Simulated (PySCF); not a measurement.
C5H7F3O.
SMILES with atom numbers: `[F:1][CH:2]([F:3])[C@@H:4]1[CH2:5][O:6][C@H:7]([F:8])[CH2:9]1` (hydrogens: H10 on C2; H11 on C4; H12, H13 on C5; H14 on C7; H15, H16 on C9)

Geometry (PBE0-D3(BJ)/def2-SVP, Å), atoms numbered from 1 in this order:
```xyz
16
C5H7F3O angstrom
F     -1.0341   -2.2103   -1.1233
C     -0.0436   -1.2869   -1.0736
F      1.1160   -1.9167   -1.3712
C      0.0348   -0.7100    0.3244
C     -1.2423    0.0453    0.7092
O     -0.9529    1.4321    0.5724
C      0.3084    1.6193    0.0726
F      0.2630    1.7238   -1.3091
C      1.0988    0.3813    0.4469
H     -0.2360   -0.5258   -1.8473
H      0.2280   -1.5606    0.9950
H     -1.5299   -0.1470    1.7547
H     -2.0966   -0.2259    0.0690
H      0.7051    2.5761    0.4451
H      1.4377    0.4692    1.4896
H      1.9762    0.2209   -0.1930
```

Computed, not measured: TDDFT B3LYP/def2-SVPD, vertical, gas phase, core orbitals frozen in the response (PySCF).

Transition dipole moments from the ground state, in atomic units and in the frame of the coordinates above (overall signs are arbitrary), for the states with f of 0.002 or more among the lowest 8:

| state | E (hartree) | μx | μy | μz |
| --- | --- | --- | --- | --- |
| S1 | 0.2788 | 0.041 | 0.063 | 0.131 |
| S2 | 0.3069 | 0.168 | 0.106 | 0.018 |
| S3 | 0.3099 | 0.130 | 0.079 | -0.247 |
| S4 | 0.3122 | -0.185 | -0.083 | -0.083 |
| S6 | 0.3282 | -0.122 | 0.016 | -0.017 |
| S7 | 0.3290 | 0.139 | 0.168 | -0.015 |
| S8 | 0.3374 | -0.041 | 0.228 | -0.142 |

Q: What oscillator strength does each state have?

A: f = (2/3) ΔE |μ|² with ΔE in hartree (27.2114 eV).

```csv
state,|μ|² (au),|μ| (D),f
S1,0.023,0.38,0.004
S2,0.040,0.51,0.008
S3,0.084,0.74,0.017
S4,0.048,0.56,0.010
S6,0.015,0.32,0.003
S7,0.048,0.56,0.010
S8,0.074,0.69,0.017
```

Q: Which bond between heavy atoms lies closest to the direction of the S3 transition dipole?

A: C7–F8, at 31° from it; next O6–C7 at 41°.

Q: What angle do the transition dipoles of S7 and S8 make?

A: |cos θ| = |μa·μb| / (|μa| |μb|) = 0.58, so θ ≈ 54° (taken between 0 and 90°, since the signs are arbitrary).

Q: How is the summed strength of these states shared among x, y and z?

A: (2/3) Σ ΔE μα² gives 0.025 for x, 0.024 for y and 0.022 for z, 0.070 in all.

The vertical ionisation energy (ΔSCF) is 10.73 eV, 1.55 eV above S8.

Time: 4.0 min (grids of density and orbitals included); peak memory 1.1 GiB. Hardware: one thread of an Arm Neoverse V1, on a shared host.

One conformer stands for the species.

Without π bonds the low states may be Rydberg-like; a valence basis with one diffuse set may place them up to an eV too high.
